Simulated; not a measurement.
Ne2+, configuration [He] 2s2 2p4. Method: scalar-relativistic Kohn-Sham, exchange-only PBE, spin-polarised, spherical densities, finite nucleus; open shells are filled with parallel spins first; Fermi nuclear charge, rms radius 3.0055 fm; computed with a radial shooting solver on a logarithmic mesh with Libxc functionals.

Unscreened Slater integrals over Kohn-Sham orbitals (cm^-1). They are taken over the spin-up orbitals.

| integral | value |
|---|---|
| F0(2p,2p) | 251920 |
| F2(2p,2p) | 115090 |
| F0(2p,2s) | 245410 |
| G1(2p,2s) | 147980 |
| F0(2p,1s) | 357200 |
| G1(2p,1s) | 44490 |
| F0(2s,2s) | 241660 |
| F0(2s,1s) | 342260 |
| G0(2s,1s) | 26851 |
| F0(1s,1s) | 1308300 |

Derived for the open shells (J is the average intra-shell exchange parameter used in DFT+U). 2p: J = F2/5 = 23020 cm^-1; in LS coupling 1D lies 6 F2/25 = 27620 cm^-1 above 3P.

The run behind this took 0.12 s of wall time on one thread (processor not recorded).
